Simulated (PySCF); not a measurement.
**Effect of structural changes**

Theory: TDA PBE0/def2-SVP excited states, vertical, gas phase in PySCF. Geometry: GFN2-xTB.

Each molecule in one low-energy conformer.

How does the vertical S1–T1 gap change along this series?
- S=Cc1cc2c(c(-n3cccc3)c1)C=C2 (H replaced by pyrrolyl)
- S=Cc1cc2c(c(-c3cccs3)c1)C=C2 (H replaced by 2-thienyl)
- [SiH3]c1cc(C=S)cc2c1C=C2 (H replaced by SiH3)


```
                    molecule  S1 (eV)      S1 from  f(S1)  T1 (eV)      T1 from  S1 − T1 (eV)  S0–T1 spin-orbit coupling (cm⁻¹)  S1–T1 spin-orbit coupling (cm⁻¹)
S=Cc1cc2c(c(-n3cccc3)c1)C=C2     2.01  HOMO−1→LUMO  0.000     1.48    HOMO→LUMO          0.53                              3.12                             66.81
S=Cc1cc2c(c(-c3cccs3)c1)C=C2     2.03  HOMO−1→LUMO  0.000     1.47    HOMO→LUMO          0.56                              0.75                             65.06
    [SiH3]c1cc(C=S)cc2c1C=C2     2.03    HOMO→LUMO  0.000     1.52  HOMO−1→LUMO          0.50                              0.82                             69.78
```
The vertical S1–T1 gap is lowest for [SiH3]c1cc(C=S)cc2c1C=C2 and highest for S=Cc1cc2c(c(-c3cccs3)c1)C=C2.

Time and hardware: 3 timed runs behind this (inputs of 19 to 24 atoms) took 50 s to 2 min of wall time each, on one thread of Arm Neoverse V2. The hosts were shared with other jobs.
